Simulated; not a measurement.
A set of 12 reactions (ligand exchange), with CCSD(T)/CBS values in kJ/mol:

```csv
reaction,ΔE
`F[SiH](F)[SiH](Cl)Cl` + `S[SiH2]Cl` → `F[SiH](F)S[SiH2]Cl` + `Cl[SiH2]Cl`,-87.2
`C[N]([GeH3])[SiH2]O` + `CN[SiH2]O` → `CN([SiH2]O)[SiH2]O` + `C[NH][GeH3]`,8.1
`C[CH2][SnH]([F])[Cl]` + HCl → `[F][SnH]([Cl])[Cl]` + `CC`,-87.4
`B[O][AlH][NH2]` + `COCN` → `BNCOC` + `[NH2][AlH][OH]`,-3.3
`B[CH2][SnH2][F]` + `B[SiH2]O` → `BO[SiH2]B` + `[CH3][SnH2][F]`,-111.0
`OBS` + `N[SiH3]` → `OBN[SiH3]` + H₂S,-47.6
`CO[SiH](F)[O][GeH3]` + `OC(O)=S` → `OC(=S)[O][GeH3]` + `CO[SiH](O)F`,6.6
`[Cl][SnH2][Br]` + HCl → `[Cl][SnH2][Cl]` + HBr,15.8
`B[SiH2]C=N` + HBr → `B[SiH2]Br` + `C=N`,-105.6
`BCO[SiH3]` + NH₃ → `BN` + `CO[SiH3]`,-143.9
`CB(F)C(O)S` + `[NH2][AlH2]` → `CB(F)[NH][AlH2]` + `OCS`,-109.9
`NBC(N)[SiH3]` + `N=CO` → `N=COBN` + `NC[SiH3]`,-96.2
```

Gas-phase electronic energies from the program, PBE0-D4/def2-TZVP geometries. CBS: MP2 limit from def2 TZ/QZ plus the TZ coupled-cluster correction, frozen cores. This one scheme is used for every species. DFT in def2-TZVPP. B3LYP here is the variant with VWN-RPA as its local correlation; programs differ in this. def2 core potentials past Kr. For Br, Ge, Sn outer-core shells are correlated without core-valence functions, which leaves a few kJ/mol of doubt a bond. Scalar relativity is left out up to krypton. One conformer a species, not always the lowest. Close contacts that the SMILES don't draw, and that count in the energies: S···B 2.43 Å in `CB(F)C(O)S`; Al···F 2.01 Å in `CB(F)[NH][AlH2]`.

Q: Give the mean, mean absolute and largest difference (level minus CCSD(T)/CBS, kJ/mol) for: r2SCAN-D4, PBE0-D4, ωB97M-V, B2PLYP, PBE, r2SCAN, B3LYP, HF/def2-TZVPP, SCS-MP2/def2-TZVPP, CCSD(T)/def2-TZVPP, MP2/def2-QZVPP, SCS-MP2/def2-QZVPP, HF/CBS(def2), CCSD/CBS(def2). (Estimate.)

A: The calculation gave: 
```json
{"level": "r2SCAN-D4", "mean": "0.8", "mean absolute": "3.7", "largest": "9.6"}
{"level": "PBE0-D4", "mean": "2.3", "mean absolute": "3.8", "largest": "9.4"}
{"level": "ωB97M-V", "mean": "-0.8", "mean absolute": "2.1", "largest": "-5.1"}
{"level": "B2PLYP", "mean": "-1.4", "mean absolute": "3.6", "largest": "-8.2"}
{"level": "PBE", "mean": "4.3", "mean absolute": "7.0", "largest": "17.2"}
{"level": "r2SCAN", "mean": "0.6", "mean absolute": "3.7", "largest": "-10.0"}
{"level": "B3LYP", "mean": "-0.9", "mean absolute": "5.6", "largest": "-12.7"}
{"level": "HF/def2-TZVPP", "mean": "-6.9", "mean absolute": "10.8", "largest": "-27.5"}
{"level": "SCS-MP2/def2-TZVPP", "mean": "-1.5", "mean absolute": "2.2", "largest": "-5.5"}
{"level": "CCSD(T)/def2-TZVPP", "mean": "0.4", "mean absolute": "1.9", "largest": "4.2"}
{"level": "MP2/def2-QZVPP", "mean": "-1.0", "mean absolute": "2.1", "largest": "-9.0"}
{"level": "SCS-MP2/def2-QZVPP", "mean": "-1.9", "mean absolute": "2.5", "largest": "-5.2"}
{"level": "HF/CBS(def2)", "mean": "-7.4", "mean absolute": "11.5", "largest": "-29.6"}
{"level": "CCSD/CBS(def2)", "mean": "-0.9", "mean absolute": "1.7", "largest": "-3.9"}
```

The largest T1 diagnostic in the set is 0.016, for `OC(O)=S` (customary mark 0.02).

CCSD(T)/CBS is a level of theory with its own doubt, and the functionals carry their triple-zeta basis error, so these figures describe this set and don't rank the functionals.

Wall-clock times of runs on species here (2 to 15 atoms): PBE0-D4/def2-TZVPP single point (46 runs), 0.2 to 8 s each on 2 to 4 threads, plus one NVIDIA H100 GPU for 3 of the runs; B97M-V/def2-TZVPP single point (37 runs), 0.55 to 19 s each on 2 to 4 threads, plus one NVIDIA H100 GPU for one of the runs; wB97M-V/def2-TZVPP single point (46 runs), 0.7 to 25 s each on 2 to 4 threads, plus one NVIDIA H100 GPU for 3 of the runs; PBE0-D4/def2-TZVP relaxation (46 runs), 0.6 s to 2.3 min each on 2 to 4 threads, plus one NVIDIA H100 GPU for 4 of the runs; CCSD(T)/def2-QZVPP single point (12 runs), 0.95 s to 9.2 min each on 2 to 4 threads, plus one NVIDIA H100 GPU for 2 of the runs; PBE0-D4/def2-TZVP vibrational analysis (37 runs), 1.5 s to 3 min each on 2 to 4 threads, plus one NVIDIA H100 GPU for one of the runs. They ran on various AMD EPYC, Arm Neoverse and Intel Xeon processors (where recorded). Some hosts and some GPUs were shared with other jobs. The program was a development build.
